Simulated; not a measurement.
Results of a calculation; reference values are marked as such.
Task: Code: a radial shooting solver on a logarithmic mesh with Libxc functionals. Model: scalar-relativistic Kohn-Sham, LDA (Slater exchange, Perdew-Wang correlation), spin-polarised, spherical densities, finite nucleus; open shells are filled with parallel spins first (spin-orbit coupling, left out, can overturn this in heavy ions); Fermi nuclear charge, rms radius of each element as measured or else 0.836 A^(1/3) + 0.57 fm. Response by self-consistent Sternheimer equations with the Hartree and adiabatic LDA kernel, the relativistic mass of each level held fixed and spin-orbit coupling left out. For heavy and open-shell atoms this level of theory can miss by tens of per cent. Rank Pb, N, Ge, Cl, Db, Eu3+, W (NIST ground configurations) by static dipole polarisability, largest first.

Result: Db 75.78, Pb 66.84, W 66.49, Ge 44.39, Cl 15.84, N 8.191, Eu3+ 6.059 bohr^3.

Run times: 7 timed runs behind this took 0.42 to 4.7 s of wall time each (median 2.5 s), on one thread (processor not recorded).
